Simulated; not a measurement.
# Molecular dynamics of H$_{7}$N$_{3}$Si

input.yaml

```yaml
crystal:
  periodic: [false, false, false]
  atoms:
    - { symbol: Si, position_ang: [0.017613, -0.069855, -0.048668] }
    - { symbol: H, position_ang: [0.110321, -0.382687, 1.437603] }
    - { symbol: "N", position_ang: [1.713786, 0.128112, -0.508623] }
    - { symbol: H, position_ang: [2.467575, -0.229288, 0.071248] }
    - { symbol: H, position_ang: [2.002617, 0.448294, -1.42911] }
    - { symbol: "N", position_ang: [-0.754324, 1.391985, -0.663942] }
    - { symbol: H, position_ang: [-1.757569, 1.444823, -0.809827] }
    - { symbol: H, position_ang: [-0.256027, 2.274151, -0.727739] }
    - { symbol: "N", position_ang: [-1.013695, -1.373768, -0.65196] }
    - { symbol: H, position_ang: [-1.165342, -2.223291, -0.115763] }
    - { symbol: H, position_ang: [-1.359155, -1.408475, -1.607319] }
basis:
  gaussian: { orbitals: "6-31G" }
hamiltonian:
  xc: pbe
  dispersion: d4
md:
  timestep: 0.5
  n_steps: 150
  ensemble: nvt_langevin
  temperature: 1000.0
  initial_velocities: maxwell_boltzmann
  seed: 973427
  friction: 0.02
```

Launched with:

```bash
$ dft run input.yaml --threads 1 --pin off --max-ram 2048MiB --backend cpu --events-out ev --progress --plain --runs-dir out
```

It starts from a relaxed structure.

Output, in part (step lines, the closing report, with atoms numbered from 0):

```
md step     0: t =     0.00 fs  T =   909.1 K  F+E_penalty+E_count = -12451.44588715 eV  E_kin = 1.292600 eV  (25 SCF iters)
[... lines left out ...]
Total energy: -12450.58496486 eV, -457.5505581488 hartree
Atom 0 at     0.196289    -0.362942    -0.061934 Å, force    -1.344649     0.114558    -0.306417 eV/Å
Atom 1 at    -0.333542    -1.051941     1.212611 Å, force     0.284353     0.246723    -0.094069 eV/Å
Atom 2 at     1.942292    -0.560388    -0.095528 Å, force     1.379091     0.918154    -0.736787 eV/Å
Atom 3 at     2.491596    -1.361307     0.210050 Å, force    -0.618324    -0.162444     0.429511 eV/Å
Atom 4 at     2.560179     0.015339    -0.688302 Å, force    -0.557615     0.033033     0.226272 eV/Å
Atom 5 at    -0.403357     1.350403    -0.261154 Å, force    -0.838886     0.085580     0.075398 eV/Å
Atom 6 at    -1.482294     1.436738    -0.326536 Å, force     2.458061    -0.038367     0.002279 eV/Å
Atom 7 at     0.127276     2.254901    -0.143903 Å, force    -0.794329    -1.478982    -0.104374 eV/Å
Atom 8 at    -0.713115    -1.460287    -1.222067 Å, force    -0.100320    -0.349452     2.801220 eV/Å
Atom 9 at    -0.810536    -2.335852    -0.663725 Å, force    -0.582832     0.364709    -0.106224 eV/Å
Atom 10 at    -0.394251    -1.787409    -2.092707 Å, force     0.715452     0.266490    -2.186810 eV/Å
Dipole moment:     0.424256    -0.029793    -0.095558 e Å
```

The steps, from the saved trajectory:

```json
{"time (fs)": "0", "T (K)": "909", "potential energy less start (eV)": "0.000"}
{"time (fs)": "2.5", "T (K)": "629", "potential energy less start (eV)": "0.417"}
{"time (fs)": "5", "T (K)": "583", "potential energy less start (eV)": "0.446"}
{"time (fs)": "7.5", "T (K)": "479", "potential energy less start (eV)": "0.644"}
{"time (fs)": "10", "T (K)": "523", "potential energy less start (eV)": "0.555"}
{"time (fs)": "12.5", "T (K)": "405", "potential energy less start (eV)": "0.817"}
{"time (fs)": "15", "T (K)": "617", "potential energy less start (eV)": "0.886"}
{"time (fs)": "17.5", "T (K)": "730", "potential energy less start (eV)": "0.959"}
{"time (fs)": "20", "T (K)": "759", "potential energy less start (eV)": "0.926"}
{"time (fs)": "22.5", "T (K)": "757", "potential energy less start (eV)": "1.033"}
{"time (fs)": "25", "T (K)": "880", "potential energy less start (eV)": "0.999"}
{"time (fs)": "27.5", "T (K)": "979", "potential energy less start (eV)": "1.111"}
{"time (fs)": "30", "T (K)": "843", "potential energy less start (eV)": "1.040"}
{"time (fs)": "32.5", "T (K)": "659", "potential energy less start (eV)": "1.163"}
{"time (fs)": "35", "T (K)": "640", "potential energy less start (eV)": "1.138"}
{"time (fs)": "37.5", "T (K)": "669", "potential energy less start (eV)": "1.124"}
{"time (fs)": "40", "T (K)": "853", "potential energy less start (eV)": "1.027"}
{"time (fs)": "42.5", "T (K)": "798", "potential energy less start (eV)": "1.143"}
{"time (fs)": "45", "T (K)": "909", "potential energy less start (eV)": "1.164"}
{"time (fs)": "47.5", "T (K)": "1023", "potential energy less start (eV)": "0.924"}
{"time (fs)": "50", "T (K)": "1082", "potential energy less start (eV)": "1.011"}
{"time (fs)": "52.5", "T (K)": "991", "potential energy less start (eV)": "1.208"}
{"time (fs)": "55", "T (K)": "876", "potential energy less start (eV)": "1.209"}
{"time (fs)": "57.5", "T (K)": "1156", "potential energy less start (eV)": "0.945"}
{"time (fs)": "60", "T (K)": "1159", "potential energy less start (eV)": "1.189"}
{"time (fs)": "62.5", "T (K)": "1095", "potential energy less start (eV)": "1.110"}
{"time (fs)": "65", "T (K)": "931", "potential energy less start (eV)": "1.383"}
{"time (fs)": "67.5", "T (K)": "851", "potential energy less start (eV)": "1.212"}
{"time (fs)": "70", "T (K)": "832", "potential energy less start (eV)": "1.328"}
{"time (fs)": "72.5", "T (K)": "1076", "potential energy less start (eV)": "0.991"}
{"time (fs)": "75", "T (K)": "1091", "potential energy less start (eV)": "0.861"}
```

All steps were run. A run of 0.075 ps of so small a system gives no equilibrium averages. Limits of this set-up: no polarisation functions.

The same pairs are bonded in the first frame and the last. Pairs count as bonded within 1.25 times the sum of covalent radii (0.12 Å more for H–H).

Last frame:

```xyz
11
Properties=species:S:1:pos:R:3
Si 0.196 -0.363 -0.062
H -0.334 -1.052 1.213
N 1.942 -0.560 -0.096
H 2.492 -1.361 0.210
H 2.560 0.015 -0.688
N -0.403 1.350 -0.261
H -1.482 1.437 -0.327
H 0.127 2.255 -0.144
N -0.713 -1.460 -1.222
H -0.810 -2.336 -0.664
H -0.394 -1.787 -2.093
```

Time of the run: 2.8 min on 1 thread of AMD EPYC 9R45 96-Core Processor (Zen 5) (shared host), peak memory 0.13 GiB.
